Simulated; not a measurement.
Reaction (isomerisation): `C=[CH][AlH][Cl]` → `[AlH2]/[CH]=C/Cl`

Calculated with an electronic-structure code (gas phase, PBE0-D4/def2-TZVP geometries, no zero-point term in ΔE). CBS: MP2 limit from def2 TZ/QZ plus the TZ coupled-cluster correction, frozen cores. DFT in def2-TZVPP. Each species was taken in one conformer, which may not be the lowest.

`C=[CH][AlH][Cl]`:

Z-matrix (Å, degrees):
```
C
C 1 1.335
H 1 1.088 2 121.8
H 1 1.088 2 122.6 3 180.0
Al 2 1.929 1 121.5 3 0.1
H 2 1.090 1 117.1 3 -180.0
Cl 5 2.104 2 116.6 1 -0.2
H 5 1.576 2 125.7 1 179.8
```

`[AlH2]/[CH]=C/Cl`:

Z-matrix (Å, degrees):
```
Al
C 1 1.935
H 1 1.584 2 121.1
H 1 1.586 2 116.6 3 -180.0
C 2 1.330 1 117.8 3 180.0
H 2 1.088 1 124.9 3 -0.0
Cl 5 1.729 2 124.7 1 -180.0
H 5 1.085 2 124.1 1 0.0
```

(1) Is it downhill or uphill in electronic energy at CCSD(T)/CBS, and by how much? (Estimate.)

(2) What do these levels give: B97M-V, B2PLYP, BLYP, LC-ωPBE, RPA@PBE/def2-TZVPP, CCSD/def2-SVP? (Best estimate.)

Largest T1 diagnostic among the species: 0.011.

Answers

(1) The calculation gave: Uphill: ΔE = +217.8 kJ/mol.

(2) Computed: B97M-V 204.4, B2PLYP 213.8, BLYP 202.5, LC-ωPBE 213.2, RPA@PBE/def2-TZVPP 207.1, CCSD/def2-SVP 221.6 kJ/mol.

In def2-TZVPP, CCSD(T) changes the Hartree–Fock value by −14.9 kJ/mol (the triples alone add −3.6 kJ/mol) and MP2 changes it by −13.4 kJ/mol. From PBE to PBE0 (25 % exact exchange), in def2-TZVPP and without D4, ΔE moves by +9.8 kJ/mol. Leaving LDA and LC-ωPBE aside and taking each functional with its dispersion term where it has one, the values, not all of them listed here, spread over 25.9 kJ/mol, from revPBE-D4 to BHLYP-D4. LDA lies −5.0 kJ/mol from PBE without D4.

Wall-clock times of runs on species here (8 atoms): CCSD(T)/def2-SVP single point (2 runs), 1.7 to 2.5 s each; LC-wPBE/def2-TZVPP single point, 2.4 s; PBE-D4/def2-TZVPP single point (2 runs), 2.4 to 3.8 s each; BHLYP-D4/def2-TZVPP single point (2 runs), 2.8 to 3.5 s each; PBE0-D4/def2-TZVP relaxation (2 runs), 25 to 28 s each; PBE0-D4/def2-TZVP vibrational analysis (2 runs), 97 s to 2.1 min each. They ran on 2 threads of Arm Neoverse V2 (where recorded). Some hosts were shared with other jobs. The program was a development build.
